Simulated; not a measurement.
Relaxation of H8O3Si3 (intended: SMILES O[Si](O)([SiH3])O[SiH3]; all coordinates scaled by 0.85). Method: PBE0/def2-TZVP, restricted as run.

Input:
```yaml
crystal:
  periodic: [false, false, false]
  atoms:
    - { symbol: O, position_ang: [-1.1103, -1.0022, -1.561] }
    - { symbol: Si, position_ang: [-0.3263, -0.516, -0.4306] }
    - { symbol: O, position_ang: [-0.2478, -1.5773, 0.5713] }
    - { symbol: Si, position_ang: [-1.2239, 0.9959, 0.3035] }
    - { symbol: O, position_ang: [1.0108, -0.1494, -0.9152] }
    - { symbol: Si, position_ang: [1.8754, 0.0506, 0.2507] }
    - { symbol: H, position_ang: [-1.092, -0.3732, -2.1202] }
    - { symbol: H, position_ang: [-1.0485, -1.7407, 0.7729] }
    - { symbol: H, position_ang: [-1.2365, 1.9181, -0.5397] }
    - { symbol: H, position_ang: [-2.3974, 0.6764, 0.5908] }
    - { symbol: H, position_ang: [-0.638, 1.3792, 1.3383] }
    - { symbol: H, position_ang: [3.0172, 0.3705, -0.1437] }
    - { symbol: H, position_ang: [1.9753, -1.0068, 0.911] }
    - { symbol: H, position_ang: [1.4421, 0.9749, 0.9716] }
basis:
  gaussian: { orbitals: def2-TZVP }
hamiltonian:
  xc: pbe0
magnetization:
  spin_polarized: false
relax:
  f_tol: 0.004
  max_steps: 150
  escape_saddle: false
```

Output:

```
[...]
relax step  61: F+E_penalty+E_count = -29896.30739098 eV  Δ(F+E_penalty+E_count) = -1.401e-5 eV  max|allowed force component| = 5.629e-3 eV/Å  Δτ_max = 0.0028 Å  (24 SCF iters, accepted)
these checks for a lower state are left out or cut short: starts, cluster_reference, orbital_swaps, neighbouring_geometries, increment
integrals: 0.24 GiB planned
1609 factors; their error is unknown
mean field: 1.87 GiB planned
mean field -29896.30741310 eV, -1098.6690329863 hartree, gradient 1.2e-5 eV, S^2 0.000000; 0 other end points of the search recorded, 0 dependent functions left out
the calculation of the forces begins
reference -29896.30745512 eV, -1098.6690345306 hartree; 37, 37 occupied and 215, 215 virtual orbitals, 1609 factors
relax step  62: F+E_penalty+E_count = -29896.30741310 eV  Δ(F+E_penalty+E_count) = -2.211e-5 eV  max|allowed force component| = 4.385e-3 eV/Å  Δτ_max = 0.0142 Å  (32 SCF iters, accepted)
these checks for a lower state are left out or cut short: starts, cluster_reference, orbital_swaps, neighbouring_geometries, increment
integrals: 0.24 GiB planned
1609 factors; their error is unknown
mean field: 1.87 GiB planned
mean field evaluation 448: about -29896.3074 eV, gradient 3.6e-3 eV
mean field -29896.30742268 eV, -1098.6690333383 hartree, gradient 1.2e-5 eV, S^2 0.000000; 0 other end points of the search recorded, 0 dependent functions left out
the calculation of the forces begins
reference -29896.30746469 eV, -1098.6690348825 hartree; 37, 37 occupied and 215, 215 virtual orbitals, 1609 factors
relax step  63: F+E_penalty+E_count = -29896.30742268 eV  Δ(F+E_penalty+E_count) = -9.580e-6 eV  max|allowed force component| = 3.796e-3 eV/Å  Δτ_max = 0.0134 Å  (33 SCF iters, accepted)
these checks for a lower state are left out or cut short: starts, cluster_reference, orbital_swaps, neighbouring_geometries, increment
integrals: 0.24 GiB planned
1609 factors; their error is unknown
mean field: 1.87 GiB planned
mean field -29896.30742955 eV, -1098.6690335911 hartree, gradient 1.2e-5 eV, S^2 0.000000; 0 other end points of the search recorded, 0 dependent functions left out
the calculation of the forces begins
reference -29896.30747156 eV, -1098.6690351348 hartree; 37, 37 occupied and 215, 215 virtual orbitals, 1609 factors
relax step  64: F+E_penalty+E_count = -29896.30742955 eV  Δ(F+E_penalty+E_count) = -6.879e-6 eV  max|allowed force component| = 7.893e-3 eV/Å  Δτ_max = 0.0233 Å  (32 SCF iters, accepted)
these checks for a lower state are left out or cut short: starts, cluster_reference, orbital_swaps, neighbouring_geometries, increment
integrals: 0.24 GiB planned
1609 factors; their error is unknown
mean field: 1.87 GiB planned
mean field -29896.30743703 eV, -1098.6690338658 hartree, gradient 2.5e-5 eV, S^2 0.000000; 0 other end points of the search recorded, 0 dependent functions left out
the calculation of the forces begins
reference -29896.30747903 eV, -1098.6690354095 hartree; 37, 37 occupied and 215, 215 virtual orbitals, 1609 factors
relax step  65: F+E_penalty+E_count = -29896.30743703 eV  Δ(F+E_penalty+E_count) = -7.473e-6 eV  max|allowed force component| = 5.798e-3 eV/Å  Δτ_max = 0.0016 Å  (22 SCF iters, accepted)
these checks for a lower state are left out or cut short: starts, cluster_reference, orbital_swaps, neighbouring_geometries, increment
integrals: 0.24 GiB planned
1609 factors; their error is unknown
mean field: 1.87 GiB planned
mean field -29896.30744492 eV, -1098.6690341558 hartree, gradient 1.2e-5 eV, S^2 0.000000; 0 other end points of the search recorded, 0 dependent functions left out
the calculation of the forces begins
reference -29896.30748693 eV, -1098.6690356996 hartree; 37, 37 occupied and 215, 215 virtual orbitals, 1609 factors
relax step  66: F+E_penalty+E_count = -29896.30744492 eV  Δ(F+E_penalty+E_count) = -7.892e-6 eV  max|allowed force component| = 3.271e-3 eV/Å  Δτ_max = 0.0030 Å  (25 SCF iters, accepted)
these checks for a lower state are left out or cut short: starts, cluster_reference, orbital_swaps, neighbouring_geometries, increment
integrals: 0.24 GiB planned
1609 factors; their error is unknown
mean field: 1.87 GiB planned
mean field -29896.30745493 eV, -1098.6690345235 hartree, gradient 1.2e-5 eV, S^2 0.000000; 0 other end points of the search recorded, 0 dependent functions left out
the calculation of the forces begins
reference -29896.30749693 eV, -1098.6690360672 hartree; 37, 37 occupied and 215, 215 virtual orbitals, 1609 factors
relax step  67: F+E_penalty+E_count = -29896.30745493 eV  Δ(F+E_penalty+E_count) = -1.001e-5 eV  max|allowed force component| = 6.135e-3 eV/Å  Δτ_max = 0.0098 Å  (32 SCF iters, accepted)
these checks for a lower state are left out or cut short: starts, cluster_reference, orbital_swaps, neighbouring_geometries, increment
integrals: 0.24 GiB planned
1609 factors; their error is unknown
mean field: 1.87 GiB planned
mean field evaluation 480: about -29896.3075 eV, gradient 5.5e-5 eV
mean field -29896.30746150 eV, -1098.6690347651 hartree, gradient 1.2e-5 eV, S^2 0.000000; 0 other end points of the search recorded, 0 dependent functions left out
the calculation of the forces begins
reference -29896.30750350 eV, -1098.6690363086 hartree; 37, 37 occupied and 215, 215 virtual orbitals, 1609 factors
relax step  68: F+E_penalty+E_count = -29896.30746150 eV  Δ(F+E_penalty+E_count) = -6.572e-6 eV  max|allowed force component| = 6.241e-3 eV/Å  Δτ_max = 0.0111 Å  (32 SCF iters, accepted)
these checks for a lower state are left out or cut short: starts, cluster_reference, orbital_swaps, neighbouring_geometries, increment
integrals: 0.24 GiB planned
1609 factors; their error is unknown
mean field: 1.87 GiB planned
mean field -29896.30746537 eV, -1098.6690349074 hartree, gradient 2.3e-5 eV, S^2 0.000000; 0 other end points of the search recorded, 0 dependent functions left out
the calculation of the forces begins
reference -29896.30750737 eV, -1098.6690364508 hartree; 37, 37 occupied and 215, 215 virtual orbitals, 1609 factors
relax step  69: F+E_penalty+E_count = -29896.30746537 eV  Δ(F+E_penalty+E_count) = -3.874e-6 eV  max|allowed force component| = 4.657e-3 eV/Å  Δτ_max = 0.0073 Å  (23 SCF iters, accepted)
these checks for a lower state are left out or cut short: starts, cluster_reference, orbital_swaps, neighbouring_geometries, increment
integrals: 0.24 GiB planned
1609 factors; their error is unknown
mean field: 1.87 GiB planned
mean field -29896.30746747 eV, -1098.6690349846 hartree, gradient 2.7e-5 eV, S^2 0.000000; 0 other end points of the search recorded, 0 dependent functions left out
the calculation of the forces begins
reference -29896.30750947 eV, -1098.6690365279 hartree; 37, 37 occupied and 215, 215 virtual orbitals, 1609 factors
relax step  70: F+E_penalty+E_count = -29896.30746747 eV  Δ(F+E_penalty+E_count) = -2.099e-6 eV  max|allowed force component| = 2.897e-3 eV/Å  Δτ_max = 0.0046 Å  (23 SCF iters, accepted)
integrals: 0.24 GiB planned
1609 factors; their error is unknown
mean field: 1.87 GiB planned
mean field evaluation 512: about -29896.3075 eV, gradient 3.8e-4 eV
mean field -29896.30746747 eV, -1098.6690349846 hartree, gradient 2.6e-5 eV, S^2 0.000000; 1 other end points of the search recorded, 0 dependent functions left out
the calculation of the forces begins
reference -29896.30750947 eV, -1098.6690365279 hartree; 37, 37 occupied and 215, 215 virtual orbitals, 1609 factors
Total energy: -29896.30750947 eV, -1098.6690365279 hartree
Atom 0 at    -1.154741    -1.132873    -1.738614 Å, force     0.000358     0.000728     0.000110 eV/Å
Atom 1 at    -0.618502    -0.541276    -0.304415 Å, force    -0.001347    -0.000830     0.001624 eV/Å
Atom 2 at    -0.890855    -1.694413     0.821011 Å, force     0.000390     0.000597    -0.002897 eV/Å
Atom 3 at    -1.749513     1.382265     0.391169 Å, force     0.000162    -0.000045     0.000846 eV/Å
Atom 4 at     0.972170    -0.209121    -0.484420 Å, force     0.000635     0.000911    -0.001480 eV/Å
Atom 5 at     2.416618    -0.008233     0.262599 Å, force     0.000899     0.000121     0.000417 eV/Å
Atom 6 at    -0.735875    -0.798872    -2.533305 Å, force     0.000213    -0.000651    -0.000418 eV/Å
Atom 7 at    -0.836160    -2.609888     0.537921 Å, force    -0.000415    -0.000207     0.001667 eV/Å
Atom 8 at    -1.565882     2.461048    -0.619129 Å, force     0.000546    -0.000146    -0.000622 eV/Å
Atom 9 at    -3.204562     1.116374     0.540105 Å, force    -0.000455    -0.000406     0.000117 eV/Å
Atom 10 at    -1.211539     1.867176     1.691107 Å, force    -0.000106     0.000247     0.000571 eV/Å
Atom 11 at     3.391961     0.465630    -0.749759 Å, force    -0.000931    -0.000582     0.001031 eV/Å
Atom 12 at     2.884414    -1.296119     0.835729 Å, force    -0.000215     0.000848    -0.000300 eV/Å
Atom 13 at     2.302566     0.998301     1.349700 Å, force     0.000268    -0.000585    -0.000667 eV/Å
Dipole moment:     0.212048    -0.108850    -0.250381 e Å
```

Vibrations at the relaxed geometry, end of the output:

```
Atom 6 at    -0.735876    -0.798872    -2.533305 Å, force     0.000219    -0.000647    -0.000416 eV/Å
Atom 7 at    -0.836160    -2.609888     0.537921 Å, force    -0.000327    -0.000125     0.001564 eV/Å
Atom 8 at    -1.565882     2.461048    -0.619129 Å, force     0.000528    -0.000108    -0.000613 eV/Å
Atom 9 at    -3.204562     1.116374     0.540105 Å, force    -0.000461    -0.000325     0.000134 eV/Å
Atom 10 at    -1.211539     1.867176     1.691107 Å, force     0.000046     0.000112     0.000524 eV/Å
Atom 11 at     3.391961     0.465630    -0.749759 Å, force    -0.000932    -0.000560     0.001022 eV/Å
Atom 12 at     2.884414    -1.296119     0.835729 Å, force    -0.000219     0.000851    -0.000283 eV/Å
Atom 13 at     2.302566     0.998301     1.349700 Å, force     0.000266    -0.000475    -0.000633 eV/Å
Dipole moment:     0.212049    -0.108850    -0.250380 e Å
Vibrations: 21.30 43.32 66.79 93.48 128.25 142.85 194.86 217.11 291.36 306.54 331.44 458.07 513.39 519.02 627.23 728.08 736.51 799.97 815.33 857.42 917.06 932.81 938.79 953.52 955.95 961.48 986.06 1109.75 2212.83 2221.85 2228.24 2230.72 2232.26 2241.00 3900.95 3924.38 cm⁻¹, zero-point energy 2.283787 eV
```

Outcome: the intended bonds are there; minimum. Bonds are judged by distance (1.2 times the sum of covalent radii, 1.32 for bridging hydrogen, 1.5 where pieces are held stiffly; atoms across a flat four-ring of two O, N, S or halogen bridges, and doubly bridged s-block atoms, are not joined).
